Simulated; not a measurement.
Species: Ra4+. Configuration: [Hg] 6p3.5 7s0.5 (fractional occupations, a model configuration).

Calculated with a radial shooting solver on a logarithmic mesh with Libxc functionals: Dirac Kohn-Sham, PBEsol, spin-unpolarised, spherical densities, finite nucleus; open shells fill j = l - 1/2 first; Fermi nuclear charge, rms radius 5.7211 fm.

Energy parts (hartree):
| part | energy |
|---|---|
| total | -25028.6812 |
| kinetic | 29945.5227 |
| electron-nucleus | -63867.3696 |
| Hartree | 9327.0271 |
| exchange-correlation | -433.8614 |

Orbitals (lengths in bohr, moments of r in powers of bohr; <r^-3> diverges for s and p1/2; r(90%) holds 90 % of the orbital's charge):
orbital  occ.  eigenvalue (hartree)      <r^2>   <1/r>  <r^-3>  r(90%)
1s1/2       2             -3818.473  0.0002966   113.4       -  0.0269
2s1/2       2             -702.2945   0.004401   28.41       -  0.0954
2p1/2       2             -676.8332   0.003057   28.38       -  0.0829
2p3/2       4             -563.8887   0.004228   21.64   30070  0.0957
3s1/2       2             -175.2585    0.02846   10.38       -   0.232
3p1/2       2             -163.5750    0.02566   10.30       -   0.224
3p3/2       4             -137.8687    0.03186   8.522    7315   0.248
3d3/2       4             -118.8480    0.02405   8.425    1295   0.223
3d5/2       6             -113.5145    0.02571   8.051    1022   0.229
4s1/2       2             -44.05991     0.1336   4.438       -   0.493
4p1/2       2             -38.84977     0.1340   4.331       -   0.498
4p3/2       4             -32.30136     0.1629   3.718    1878   0.548
4d3/2       4             -23.85786     0.1647   3.533   308.3   0.561
4d5/2       6             -22.64095     0.1742   3.402   237.0   0.577
4f5/2       6             -11.58481     0.1748   3.112   56.33   0.602
4f7/2       8             -11.28215     0.1798   3.063   53.00   0.610
5s1/2       2             -10.29249     0.5994   1.929       -    1.04
5p1/2       2              -8.34866     0.6616   1.816       -    1.10
5p3/2       4              -6.90544     0.8082   1.592   411.5    1.21
5d3/2       4              -4.07184      1.079   1.358   53.26    1.43
5d5/2       6              -3.86544      1.147   1.311   40.36    1.47
6s1/2       2              -2.61796      2.916  0.8150       -    2.29
6p1/2       2              -2.06458      3.593  0.7278       -    2.55
6p3/2     1.5              -1.81206      4.368  0.6495   72.05    2.81
6d3/2       0              -1.12360      7.365  0.4966   7.336    3.69
6d5/2       0              -1.09501      7.734  0.4840   5.663    3.78
7s1/2     0.5              -1.03433      12.21  0.3902       -    4.63
7p1/2       0              -0.86240      15.36  0.3480       -    5.20
7p3/2       0              -0.79546      17.79  0.3215   19.75    5.58

The highest occupied level is 7s1/2 at -28.145 eV. The configuration is held as typed, so some empty levels lie below it. The density falls to 0.001 e/bohr^3 at r = 3.95 bohr. Summed over all electrons, <r^2> = 48.52 bohr^2, which gives a Langevin (diamagnetic) susceptibility term of -38.4 x 10^-6 cm^3/mol. The electron density at the nucleus is 4.428e+06 e/bohr^3.

Time and hardware: the calculation behind this took 0.2 s (wall time) on one thread (processor not recorded).
